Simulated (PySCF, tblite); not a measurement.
Isomers of C5H10SSi. Computed with GFN2-xTB (tblite): harmonic, unscaled wavenumbers at the GFN2-xTB geometry, gas phase. The method is semi-empirical: single wavenumbers can be off by several per cent or more. Modes of hydrogen on silicon can be 10 to 20 % off. One conformer each.

Electronic energies: PBE0/pcSseg-1 single points on the GFN2-xTB geometries (PySCF, gas phase).

```csv
SMILES,"electronic energy, lowest = 0 (kJ/mol)"
C=C1C[C@@H]1CS[SiH3],232.2
C=CC[C@@H]1C[SiH2]S1,118.0
C=C[SiH2]/C=C/SC,211.7
CCC(=C=S)[SiH2]C,152.9
C1C[C@@H]2C[C@H]1[SiH2]S2,0.0
CC(=S)[C@@H]1CC[SiH2]1,167.2
```

Q: How do GFN2-xTB zero-point energies change the relative energies?

A: 
| SMILES | ZPE (kJ/mol) | of it from modes above 1550 cm⁻¹ | electronic (kJ/mol) | with ZPE, lowest = 0 (kJ/mol) | lowest mode (cm⁻¹) | rings |
| --- | --- | --- | --- | --- | --- | --- |
| C1C[C@@H]2C[C@H]1[SiH2]S2 | 359.9 | 170.5 | 0.0 | 0.0 | 108 | 2 |
| C=CC[C@@H]1C[SiH2]S1 | 346.9 | 182.5 | 118.0 | 105.1 | 37 | 1 |
| CCC(=C=S)[SiH2]C | 340.4 | 182.0 | 152.9 | 133.4 | 28 | 0 |
| CC(=S)[C@@H]1CC[SiH2]1 | 345.7 | 171.0 | 167.2 | 153.0 | 47 | 1 |
| C=C[SiH2]/C=C/SC | 333.9 | 192.0 | 211.7 | 185.7 | 12i | 0 |
| C=C1C[C@@H]1CS[SiH3] | 336.2 | 180.3 | 232.2 | 208.5 | 24 | 1 |

The zero-point energies span 26.0 kJ/mol, from `C=C[SiH2]/C=C/SC` to `C1C[C@@H]2C[C@H]1[SiH2]S2`. Slightly imaginary modes are left out of the zero-point energy: `C=C[SiH2]/C=C/SC` 12.2i cm⁻¹. The order is unchanged.

Q: And how do the electronic energies of GFN2-xTB itself compare?

A: `C1C[C@@H]2C[C@H]1[SiH2]S2` 0.0; `C=CC[C@@H]1C[SiH2]S1` 154.4; `CCC(=C=S)[SiH2]C` 236.5; `CC(=S)[C@@H]1CC[SiH2]1` 204.1; `C=C[SiH2]/C=C/SC` 331.7; `C=C1C[C@@H]1CS[SiH3]` 205.1 kJ/mol, lowest = 0. Against the energies above, taken from the same isomer `C1C[C@@H]2C[C@H]1[SiH2]S2`, the largest difference is 120.0 kJ/mol.

Q: What do entropy and thermal enthalpy add at 298.15 K and 1 bar (rigid rotor, harmonic oscillator, one conformer each)?

A: 
| SMILES | point group | symmetry number | S (J/(mol K)) | H − H(0) (kJ/mol) | ZPE + H − H(0) − TS (kJ/mol) |
| --- | --- | --- | --- | --- | --- |
| C1C[C@@H]2C[C@H]1[SiH2]S2 | C1 | 1 | 344.2 | 20.85 | 278.1 |
| C=CC[C@@H]1C[SiH2]S1 | C1 | 1 | 395.2 | 26.01 | 255.1 |
| CC(=S)[C@@H]1CC[SiH2]1 | C1 | 1 | 397.7 | 26.46 | 253.6 |

Not tabulated: `CCC(=C=S)[SiH2]C` (point group not settled); `C=C[SiH2]/C=C/SC` (lowest mode only 12i cm⁻¹); `C=C1C[C@@H]1CS[SiH3]` (lowest mode only 24 cm⁻¹).

Wall-clock times with 17 atoms in the input: PBE0/pcSseg-1 NMR shielding in PySCF (6 runs), 49 to 72 s each. They ran on one thread of Arm Neoverse N1. The hosts were shared with other jobs.
